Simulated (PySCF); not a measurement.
Bonds (- single, = double, # triple, : aromatic): F1-C2, C2-F3, C2-F4, C2-C5, C5-C6, C6=C7, C7-P8, P8-C9, C9=C10, C10-C5. C5 carries H11; C6 carries H12; C7 carries H13; P8 carries H14; C9 carries H15; C10 carries H16.

PySCF calculation with σ from GIAO-PBE0/pcSseg-1 and geometry from PBE0-D3(BJ)/def2-SVP; one conformer, one averaged value for each set of equivalent atoms, non-relativistic Hamiltonian, gas phase.

**Question.** Predict the 2D correlation tables (HSQC, COSY, HMBC).

**Answer.** 

HSQC (one-bond C–H):
| δH | δC |
| --- | --- |
| 6.37 (H13/H15) | 132.5 (C7/C9) |
| 6.34 (H12/H16) | 132.2 (C6/C10) |
| 3.31 (H11) | 45.3 (C5) |

COSY cross peaks (H two or three bonds apart, from the bond graph; peaks can be absent where the dihedral angle is near 90°):
| δH | δH |
| --- | --- |
| 6.37 (H13/H15) | 6.34 (H12/H16) |
| 6.37 (H13/H15) | 4.80 (H14) |
| 6.34 (H12/H16) | 3.31 (H11) |

HMBC (two and three bonds, from the bond graph):
| δH | δC |
| --- | --- |
| 6.37 (H13/H15) | 132.5 (C7/C9), 132.2 (C6/C10), 45.3 (C5) |
| 6.34 (H12/H16) | 132.5 (C7/C9), 132.2 (C6/C10), 131.0 (C2), 45.3 (C5) |
| 4.80 (H14) | 132.5 (C7/C9), 132.2 (C6/C10) |
| 3.31 (H11) | 132.5 (C7/C9), 132.2 (C6/C10), 131.0 (C2) |

δ = σ(ref) − σ, references computed at the same level: $^{1}$H (31.27 ppm), $^{13}$C (184.41 ppm) vs TMS.

Shifts are as computed. Against solution values, carbons near 30 ppm lie about +2 ppm off and those near 130 ppm about +5 ppm. Of 1309 compounds with measured shifts, 239 miss one by over three times the rms of a fit or turn the order of signals round; such compounds aren't used in these exercises.

The PBE0/pcSseg-1 NMR shielding run behind this (16 atoms in its input) took 41 s on one thread of Arm Neoverse V2, with a peak memory of 0.96 GiB. The host was shared, so the time is rough.
